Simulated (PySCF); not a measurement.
**C5H8NO2: g tensor and hyperfine couplings**

Compound: C5H8NO2 (doublet state).
Geometry (GFN2-xTB, Å), atoms numbered from 1 in this order:
```
atom  x, y, z in Å
C1    -2.0501    1.0742    0.5734
O2    -0.9583    0.2865    0.9974
C3    -0.6741   -0.7893    0.2093
C4    -0.3262   -0.7972   -1.2185
C5     0.6624   -1.2965   -0.1508
C6     1.9476   -0.5565    0.0854
N7     1.8140    0.7549    0.4049
O8     3.0255   -1.0942   -0.0512
H9    -2.1055    1.9190    1.2576
H10   -2.9815    0.5029    0.6243
H11   -1.9102    1.4291   -0.4518
H12   -0.7612   -1.5417   -1.8686
H13   -0.0983    0.1372   -1.7228
H14    0.8196   -2.3682   -0.1219
H15    2.6520    1.2539    0.6578
H16    0.9366    1.0949    0.7641
```

The hyperfine couplings belong to this conformer and change with its torsions.

As a line formula: `[C@H]1(C(=O)N)[C](C1)OC` [radical].

Computed with UKS B3LYP, pcH-1 on C H N O, non-relativistic, mean-field spin-orbit, GIAO in PySCF. The structure is a single GFN2-xTB conformer in the gas phase; no vibrational or solvent corrections. The geometry wasn't refined by DFT: couplings that depend on bond lengths, twists or pyramidal angles can differ widely from those at the functional's own minimum. The frame is twisted about the C6–N7 bond at this geometry (dihedral O8–C6–N7–H15 = -8°); couplings at other torsion angles weren't computed. Stability of the SCF solution: not tested.

* g1, g2, g3: 2.00211, 2.00348, 2.00414
* g_iso: 2.00324
* Form of g: rhombic: the two nearest values differ by 33 % of g3 − g1
* ⟨S²⟩: 0.7528 (exact 0.7500)
* α and β electrons: 31, 30
* HOMO–LUMO gap, α and β orbitals: 6.08, 4.76 eV
* Basis functions: 280

Isotropic coupling and dipolar principal values T1 to T3, in MHz:

| atom | isotope | a_iso | T1 | T2 | T3 | Mulliken spin population |
| --- | --- | --- | --- | --- | --- | --- |
| C1 | 13C | -3.6 | -1.6 | -0.8 | 2.4 | -0.01 |
| O2 | 17O | -32.4 | -56.6 | 27.1 | 29.5 | 0.11 |
| C3 | 13C | 397.5 | -65.6 | -61.1 | 126.6 | 0.80 |
| C4 | 13C | 7.8 | -6.7 | -3.4 | 10.2 | 0.00 |
| C5 | 13C | -0.2 | -5.4 | -1.8 | 7.2 | -0.01 |
| C6 | 13C | 15.0 | -2.4 | -1.6 | 4.0 | 0.01 |
| N7 | 14N | 3.9 | -0.3 | -0.2 | 0.4 | 0.00 |
| O8 | 17O | -1.2 | -5.7 | 2.4 | 3.3 | 0.01 |
| H9 | 1H | -1.2 | -2.8 | -2.4 | 5.2 | 0.00 |
| H10 | 1H | 12.3 | -4.2 | -3.3 | 7.5 | 0.02 |
| H11 | 1H | 10.4 | -3.2 | -2.8 | 6.0 | 0.01 |
| H12 | 1H | 48.4 | -6.5 | -4.3 | 10.9 | 0.02 |
| H13 | 1H | 33.8 | -5.5 | -1.5 | 7.0 | 0.02 |
| H14 | 1H | 53.0 | -6.5 | -3.7 | 10.2 | 0.02 |
| H15 | 1H | 0.9 | -1.1 | -0.9 | 2.1 | 0.00 |
| H16 | 1H | 0.2 | -4.4 | -1.6 | 6.0 | 0.01 |

The Mulliken spin populations are largest on C3 (+0.80) and O2 (+0.11). C3 is the only atom above +0.15. The angles at C3 add up to 318.0°, so it is pyramidal.

Axes: g3 points within 8° of the C1–O2 bond.

Under fast tumbling the dipolar parts average out, and these isotropic splittings remain: 1 × 1H (H14, I = 1/2, 2 lines) with 1.89 mT, 1 × 1H (H12, I = 1/2, 2 lines) with 1.73 mT, 1 × 1H (H13, I = 1/2, 2 lines) with 1.21 mT, 3 × 1H (H9/H10/H11, I = 1/2, 4 lines) with 0.26 mT, 1 × 14N (N7, I = 1, 3 lines) with 0.14 mT and 1 × 1H (H15, I = 1/2, 2 lines) with 0.03 mT.

Nuclei that the bonding pattern makes equivalent are averaged, as if the motion that swaps them (rotation, inversion, ring flip) were fast. H15 and H16 aren't averaged: N7 is flat or nearly so (angle sum 355°), and its turn about the short N7–C6 bond (1.36 Å) is taken as slow. The three 1H nuclei of mean +7.2 MHz run from -1.2 to 12.3 MHz in the frozen geometry.

The 13C coupling of C3 (397.5 MHz) shows only in satellite lines or after enrichment, since that isotope makes up about 1.07 % of natural carbon.

The 17O coupling of O2 (-32.4 MHz) shows only in satellite lines or after enrichment, since that isotope makes up about 0.038 % of natural oxygen.

Examples of negative spin density at the nucleus (bohr⁻³): C1 (-0.0032).

The PySCF run behind this (16 atoms in its input) took 70 s (wall time) on one thread of Arm Neoverse V1, with a peak memory of 0.97 GiB. The host was shared with other jobs, which can slow a run.
